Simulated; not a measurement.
The gradient vanishes at this geometry of H6O2Si3 (point group C2v).

```xyz
11

Si     1.4845    -0.3555    -0.0818
Si     0.0399     1.4969    -0.3071
O     -1.3447     0.6297     0.0118
Si    -1.3160    -0.9854     0.3357
O      0.2667    -1.4369     0.2631
H      2.2093    -0.7827    -1.3069
H      2.4528    -0.3071     1.0447
H     -0.0459     2.1093    -1.6585
H      0.1976     2.5851     0.6929
H     -1.8488    -1.2357     1.6937
H     -2.0954    -1.7176    -0.6876
```
Charge 0, spin multiplicity 1.

### Question
Minimum or saddle, according to PBE0-D3(BJ)/def2-TZVP, restricted?

### Answer
Minimum. Harmonic wavenumbers (cm⁻¹): 103, 118, 318, 371, 392, 441, 600, 677, 679, 695, 699, 703, 717, 737, 876, 934, 966, 970, 999, 1002, 1020, 2216, 2220, 2224, 2229, 2253, 2256. The finite-difference Hessian keeps the D3 coordination weights fixed.
